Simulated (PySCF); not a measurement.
barium atom (Ba), singlet (core potentials on Ba).

Here is a job for PySCF.
```python
from pyscf import gto, scf, dft

mol = gto.Mole()
mol.atom = '''
    Ba    0.000000    0.000000    0.000000
'''
mol.basis = 'def2-sv(p)'
mol.ecp = {'Ba': 'def2-sv(p)'}
mol.charge = 0
mol.spin = 0
mol.verbose = 4
mol.build()

mf = dft.RKS(mol)
mf.xc = 'tpss'
mf.kernel()
```

Question: What does this run give for the HOMO energy and HOMO-LUMO gap?

Answer: 
```yaml
HOMO energy: -3.20 eV
HOMO-LUMO gap: 1.43 eV
```
